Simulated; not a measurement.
The astatine ion At3+, 82 electrons, occupied as [Hg] 6p2 (the NIST ground configuration). Method: Dirac Kohn-Sham, PBE, spin-unpolarised, spherical densities, point nucleus; open shells fill j = l - 1/2 first; computed with a radial shooting solver on a logarithmic mesh with Libxc functionals.

Radial electron density D(r) = 4 pi r^2 rho(r):

r (bohr),D(r) (e/bohr)
0.002644,53.24
0.003078,62.73
0.003583,73.04
0.004138,83.30
0.004817,94.22
0.005608,104.7
0.006477,113.4
0.00754,120.8
0.008778,125.4
0.01022,126.9
0.0118,125.3
0.01374,121.3
0.01599,116.2
0.01847,112.6
0.0215,112.2
0.02503,117.3
0.02914,127.9
0.03366,141.2
0.03918,154.2
0.04562,161.0
0.05268,158.5
0.06133,147.5
0.0714,134.5
0.08312,128.3
0.09599,133.3
0.1117,145.8
0.1301,153.4
0.1502,145.6
0.1749,122.5
0.2036,98.41
0.237,89.16
0.2738,95.68
0.3187,104.8
0.371,100.7
0.4285,82.20
0.4988,57.94
0.5807,40.40
0.676,32.41
0.7807,29.22
0.9089,25.42
1.058,19.86
1.222,14.33
1.423,9.641
1.656,6.420
1.928,4.202
2.227,2.636
2.592,1.417
3.018,0.6361
3.485,0.2439
4.057,0.06891
4.723,0.01428
5.499,0.002068
6.35,0.0002273

D(r) has 4 maxima, at r = 0.0101, 0.0471, 0.131, 0.332 bohr, and minima at 0.0202, 0.0838, 0.237 bohr, inside which lie 2.04, 11.03, 30.16 electrons.

Cost: the calculation behind this took 0.24 s of wall time on one thread (processor not recorded).
